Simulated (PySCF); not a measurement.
A table of computed properties in which two entries of one column were swapped by mistake.

| no. | species (SMILES) | level of the electronic properties | smallest rotational constant | HOMO energy | HOMO–LUMO gap |
| --- | --- | --- | --- | --- | --- |
| 1 | C#CC[P@@H+](C)CCC | PBE0/pcSseg-1 | 0.829 GHz | -12.04 eV | 8.09 eV |
| 2 | CC[C@@H](C)[P+]1(C)C=C1 | PBE0/pcSseg-1 | 1.187 GHz | -13.20 eV | 7.67 eV |
| 3 | FC(F)(F)Oc1ccc(S)s1 | PBE0/pcSseg-1 | 1.411 GHz | -6.39 eV | 5.53 eV |
| 4 | C[SiH2][Si@H](C(C)C)C(F)(F)F | PBE0/pcSseg-1 | 0.538 GHz | -8.27 eV | 7.98 eV |
| 5 | CC(=O)C(C)(C)OC=O | PBE0/pcSseg-1 | 0.358 GHz | -7.33 eV | 6.73 eV |
| 6 | CC(C)O[C@H]1OCC1=O | PBE0/pcSseg-1 | 0.823 GHz | -7.63 eV | 6.44 eV |

Geometries and rotational constants: GFN2-xTB. Species are written as SMILES; each is one conformer at its optimised geometry, gas phase, non-relativistic unless stated. Electronic properties by PySCF.

Dipoles, sizes and rotational constants follow the conformer. The torsions of the flexible species, by atom-mapped SMILES:
- `[CH:1]#[C:2][CH2:3][P@@H+:4]([CH3:5])[CH2:6][CH2:7][CH3:8]`: C2–C3–P4–C5 176°, C3–P4–C6–C7 -177°, P4–C6–C7–C8 -56°
- `[CH3:1][CH2:2][C@@H:3]([CH3:4])[P+:5]1([CH3:6])[CH:7]=[CH:8]1`: C1–C2–C3–C4 -178°, C2–C3–P5–C6 107°
- `[F:1][C:2]([F:3])([F:4])[O:5][c:6]1[cH:7][cH:8][c:9]([SH:10])[s:11]1`: F1–C2–O5–C6 180°, C2–O5–C6–C7 0°, H–S10–C9–C8 180°
- `[CH3:1][SiH2:2][Si@H:3]([CH:4]([CH3:5])[CH3:6])[C:7]([F:8])([F:9])[F:10]`: C1–Si2–Si3–C4 72°, Si2–Si3–C4–C5 60°, Si2–Si3–C7–F8 -161°
- `[CH3:1][C:2](=[O:3])[C:4]([CH3:5])([CH3:6])[O:7][CH:8]=[O:9]`: C1–C2–C4–C5 105°, C2–C4–O7–C8 51°, C4–O7–C8–O9 2°
- `[CH3:1][CH:2]([CH3:3])[O:4][C@H:5]1[O:6][CH2:7][C:8]1=[O:9]`: C1–C2–O4–C5 -74°, C2–O4–C5–O6 83°

Problem. Which two entries changed places?

Solution. The smallest rotational constant of rows 3 and 5. The true values are 0.358 GHz for `FC(F)(F)Oc1ccc(S)s1` (14 atoms, 100 electrons) and 1.411 GHz for `CC(=O)C(C)(C)OC=O` (19 atoms, 70 electrons), the smallest and the largest in that column.

Problem. Restore the column in rising order.

Solution. row 3: 0.358 GHz, row 4: 0.538 GHz, row 6: 0.823 GHz, row 1: 0.829 GHz, row 2: 1.187 GHz, row 5: 1.411 GHz.

Problem. Give the restored column in cm⁻¹.

Solution. row 1: 0.0276 cm⁻¹, row 2: 0.0396 cm⁻¹, row 3: 0.0119 cm⁻¹, row 4: 0.0179 cm⁻¹, row 5: 0.0471 cm⁻¹, row 6: 0.0274 cm⁻¹.

Timing: 6 timed runs behind this (PBE0/pcSseg-1 NMR shielding; inputs of 14 to 23 atoms) needed 30 s to 1.7 min of wall time each (median 40 s), on one thread of Arm Neoverse V1 or Arm Neoverse V2 (where recorded). Some hosts were shared with other jobs.
